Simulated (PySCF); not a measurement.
Al2(mu-NH2)2(F)4 (Al₂F₄H₄N₂), SMILES [F][Al]([NH2])[F].[F][Al]([NH2])[F] (of the two monomers; the molecule is their bridged dimer), neutral, multiplicity 1.

Geometry: B3LYP-D3(BJ)/def2-SVP. The isomer is the one that the SMILES or the coordinates give; other isomers of the formula were not compared. One conformer was computed; it need not be the lowest.

The numbers are results of PBE/def2-TZVP in PySCF, not measurements.

Symmetry labels are those of the subgroup D2h that the program uses (full group D2h).

Computed valence orbital energies around the gap with their symmetry:
| orbital | symmetry | energy (eV) |
|---|---|---|
| HOMO−7 | Ag | -9.44 |
| HOMO−6 | B3u | -9.36 |
| HOMO−5 | Au | -9.20 |
| HOMO−4 | B1g | -9.16 |
| HOMO−3 | B2u | -9.04 |
| HOMO−2 | B3g | -9.03 |
| HOMO−1 | B1u | -8.78 |
| HOMO | B2g | -8.34 |
| LUMO | Ag | -1.37 |
| LUMO+1 | B3u | -0.31 |
| LUMO+2 | B2u | 0.11 |
| LUMO+3 | B1u | 0.37 |
